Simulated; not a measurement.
A set of 12 reactions (ligand exchange), with CCSD(T)/CBS values in kJ/mol:

```tsv
reaction	ΔE
`[CH3][GeH]([NH2])[Cl]` + H–F → `[NH2][GeH]([F])[Cl]` + CH₄	-68.9
`FB(F)S` + H–F → `FB(F)F` + H₂S	-77.5
`[CH3][AlH]/[CH]=C/I` + `C#CO` → `C#C[O][AlH][CH3]` + `C=CI`	-141.4
`BC(=O)CCl` + `CCN` → `BNCC` + `O=CCCl`	-153.4
`[Cl][Ga]([Cl])[Br]` + H–F → `[F][Ga]([Cl])[Br]` + HCl	38.7
`N[SiH2][SiH](F)[SiH3]` + `ClB[SeH]` → `[SiH3][Se]BCl` + `N[SiH2][SiH2]F`	-60.2
`[AlH2][SiH2][SiH2]Cl` + CH₃OH → `CO[SiH2][SiH2]Cl` + `[AlH3]`	-41.1
`C[Se][GeH2][OH]` + H–F → `C[Se][GeH2][F]` + H₂O	-28.5
`CO[SiH](O)O[SiH3]` + `NC(O)O` → `NC(O)O[SiH3]` + `CO[SiH](O)O`	21.3
`O=CB(F)F` + `CNC` → `CN(C)B(F)F` + `C=O`	-141.0
`N[Si@H](F)O[Si@@H](N)O` + CH₃OH → `CO[SiH](N)F` + `N[SiH](O)O`	22.4
`C[CH2][Al]([F])[F]` + H₂Se → `[F][Al]([F])[SeH]` + `CC`	-123.9
```

Program: an electronic-structure code. Geometries: PBE0-D4/def2-TZVP. ΔE: electronic, gas phase. CBS: MP2 limit from def2 TZ/QZ plus the TZ coupled-cluster correction, frozen cores. Small cases extrapolate CCSD(T) itself. DFT in def2-TZVPP. B3LYP here is the variant with VWN-RPA as its local correlation; programs differ in this. Elements past krypton have def2 core potentials. For Br, Ga, Ge, I, Se outer-core shells are correlated without core-valence functions, which leaves a few kJ/mol of doubt a bond. Scalar relativity is left out up to krypton. Each species was taken in one conformer, which may not be the lowest. Close contacts that the SMILES don't draw, and that count in the energies: Cl···B 2.37 Å in `BC(=O)CCl`; Cl···Al 2.53 Å in `[AlH2][SiH2][SiH2]Cl`.

Task: Give the mean, mean absolute and largest difference (level minus CCSD(T)/CBS, kJ/mol) for: PBE-D4, r2SCAN-D4, B3LYP-D4, ωB97X-V, ωB97M-V, B2PLYP, PBE, B3LYP, SCS-MP2/def2-TZVPP, HF/def2-QZVPP, SCS-MP2/def2-QZVPP, HF/CBS(def2), MP2/CBS(def2), CCSD/CBS(def2). (Estimate.)

Result: Computed: 
```tsv
level	mean	mean absolute	largest
PBE-D4	6.0	9.0	27.5
r2SCAN-D4	-0.5	4.9	-14.2
B3LYP-D4	-2.1	4.3	-12.3
ωB97X-V	-2.0	4.3	-13.5
ωB97M-V	-1.6	3.1	-10.2
B2PLYP	-4.5	5.1	-14.6
PBE	4.5	9.6	25.0
B3LYP	-4.7	7.1	-18.6
SCS-MP2/def2-TZVPP	-4.5	4.7	-16.1
HF/def2-QZVPP	-14.0	15.6	-48.1
SCS-MP2/def2-QZVPP	-4.4	4.5	-16.7
HF/CBS(def2)	-14.1	15.7	-48.4
MP2/CBS(def2)	-1.2	3.9	-11.6
CCSD/CBS(def2)	-1.9	2.2	-6.9
```

The largest T1 diagnostic in the set is 0.015, for `C=O` (customary mark 0.02).

CCSD(T)/CBS is a level of theory with its own doubt, and the functionals carry their triple-zeta basis error, so these figures describe this set and don't rank the functionals.

Wall times of runs on species here (2 to 14 atoms): PBE-D4/def2-TZVPP single point (44 runs), 0.2 to 13 s each on 2 to 4 threads, plus one NVIDIA H100 GPU for 2 of the runs; B97M-V/def2-TZVPP single point (37 runs), 0.45 to 20 s each on 2 to 4 threads; wB97M-V/def2-TZVPP single point (44 runs), 0.55 to 27 s each on 2 to 4 threads, plus one NVIDIA H100 GPU for 2 of the runs; PBE0-D4/def2-TZVP vibrational analysis (37 runs), 0.8 s to 4.4 min each on 2 to 4 threads. They ran on various AMD EPYC, Arm Neoverse and Intel Xeon processors (where recorded). Some hosts and some GPUs were shared with other jobs. The program was a development build.
